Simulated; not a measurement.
Lr2+, 101 electrons, occupied as [Rn] 5f14 7s1.

All-electron calculation, non-relativistic Kohn-Sham, r2SCAN, spin-polarised, spherical densities, point nucleus; open shells are filled with parallel spins first (spin-orbit coupling, left out, can overturn this in heavy ions); meta-GGA in the generalised Kohn-Sham scheme; relativity is left out, which matters for an element this heavy. Program: a radial shooting solver on a logarithmic mesh with Libxc functionals.

Energy parts (eV):
| part | energy |
|---|---|
| total | -913291.44 |
| kinetic | 913128.27 |
| electron-nucleus | -2166042.06 |
| Hartree | 353912.11 |
| exchange-correlation | -14289.76 |

Orbitals (lengths in bohr, moments of r in powers of bohr):
orbital  occ.  eigenvalue (eV)       <r^4>
1s up       1        -127137.3   2.080e-07
1s down     1        -127137.3   2.080e-07
2s up       1        -22604.27  0.00003194
2s down     1        -22604.27  0.00003194
2p up       3        -21946.53  0.00001968
2p down     3        -21946.52  0.00001968
3s up       1        -5928.158   0.0009911
3s down     1        -5928.157   0.0009911
3p up       3        -5598.961   0.0008503
3p down     3        -5598.960   0.0008503
3d up       5        -4984.429   0.0005303
3d down     5        -4984.427   0.0005303
4s up       1        -1597.810     0.01751
4s down     1        -1597.802     0.01751
4p up       3        -1438.951     0.01760
4p down     3        -1438.943     0.01760
4d up       5        -1141.609     0.01727
4d down     5        -1141.601     0.01727
4f up       7        -726.1301     0.01512
4f down     7        -726.1231     0.01512
5s up       1        -366.3100      0.2791
5s down     1        -366.2914      0.2790
5p up       3        -300.0673      0.3256
5p down     3        -300.0480      0.3255
5d up       5        -181.7635      0.4818
5d down     5        -181.7384      0.4815
6s down     1         -62.1936       7.632
6s up       1         -62.1884       7.643
6p up       3         -43.6297       12.56
6p down     3         -43.6125       12.12
5f up       7         -39.4779       1.958
5f down     7         -39.4170       1.935
7s up       1         -15.7065       274.7

The highest occupied level is 7s up at -15.707 eV. Spin moment in Bohr magnetons: 1. The electron density at the nucleus is 7.916e+05 e/bohr^3. The spin density at the nucleus is 17.60 e/bohr^3 (1s 0.06, 2s 0.02, 3s 0.02, 4s 0.01, 5s 0.03, 6s 0.53, 7s 16.93). The density falls to 0.001 e/bohr^3 at r = 4.39 bohr.

Timing: the run behind this took 0.52 s (wall time) on one thread (processor not recorded).
